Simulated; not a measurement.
Correlation energies from several functionals, in hartree. Species: Ar [Ar]; Lr+ [Rn] 5f14 7s2; Cd [Kr] 4d10 5s2. All-electron calculation, non-relativistic Kohn-Sham, exchange-only B88, spin-polarised, spherical densities, point nucleus. Program: a radial shooting solver on a logarithmic mesh with Libxc functionals. Every spin shell is full or empty, so the densities are truly spherical. Functionals are evaluated on that one density, not self-consistently.

functional	Ar	Lr+	Cd
PW92	-1.4227	-11.047	-4.5488
PZ	-1.4207	-11.062	-4.5470
PBE	-0.70271	-6.6537	-2.5317
LYP	-0.75101	-5.6804	-2.4236
P86	-0.79863	-7.4496	-2.8727
PW91	-0.76709	-7.1160	-2.7348
AM05	-1.2923	-10.466	-4.2329
SCAN	-0.69147	-6.7291	-2.5382
Tao-Mo	-0.64844	-6.5356	-2.4447

Cost: 3 timed runs behind this needed 0.12 to 0.33 s of wall time each, on one thread (processor not recorded).
